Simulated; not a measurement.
Reactions of C$_{2}$H$_{8}$OSSi, SMILES `COCS[SiH3]`.

Gas-phase electronic energies from the program, PBE0-D4/def2-TZVP geometries. CCSD(T)/CBS adds triple-zeta CCSD(T) − MP2 to the extrapolated MP2 energy (def2 sets, frozen cores). This one scheme is used for every species. DFT in def2-TZVPP. Open shells (•) are unrestricted, without spin–orbit coupling. def2 core potentials past Kr. For I outer-core shells are correlated without core-valence functions, which leaves a few kJ/mol of doubt a bond. One conformer a species, not always the lowest.

```tsv
reaction	CCSD(T)/CBS(def2) (kJ/mol)
`COCS[SiH3]` → `[CH2]OC`• + `[SiH3][S]`•	319
`COCS[SiH3]` + HI → `COCI` + `[SiH3]S`	?
`COCS[SiH3]` → `[SiH3]OCCS`	?
`COCS[SiH3]` → `CO[SiH2]SC`	-166
`COCS[SiH3]` + `[NH2][AlH][Cl]` → `[SiH3][NH][AlH][Cl]` + `COCS`	6
`COCS[SiH3]` + `OB(O)O` → `OB(O)O[SiH3]` + `COCS`	-31
`COCS[SiH3]` + `BO[SiH2]S` → `BO[SiH2]S[SiH3]` + `COCS`	-6
`COCS[SiH3]` → `OCC[SiH2]S`	-89
`COCS[SiH3]` + `[F][Al]([F])[SH]` → `C[S][Al]([F])[F]` + `OCS[SiH3]`	?
`COCS[SiH3]` → `CSC(O)[SiH3]`	44
```

Q: Fill in the missing values. (Best estimate.)

A: The calculation gave: `COCS[SiH3]` + HI → `COCI` + `[SiH3]S`: -8.7 kJ/mol; `COCS[SiH3]` → `[SiH3]OCCS`: -69.6 kJ/mol; `COCS[SiH3]` + `[F][Al]([F])[SH]` → `C[S][Al]([F])[F]` + `OCS[SiH3]`: -13.4 kJ/mol.

Largest T1 diagnostic: 0.016, for `[CH2]OC`•.

Wall-clock times of runs on species here: CCSD(T)/def2-TZVPP single point (20 runs), 0.8 s to 5.9 min each. They ran on 2 to 4 threads of various AMD EPYC, Arm Neoverse and Intel Xeon processors (where recorded), plus one NVIDIA H100 GPU for 3 of the runs. Some shared hosts and GPUs; development build.
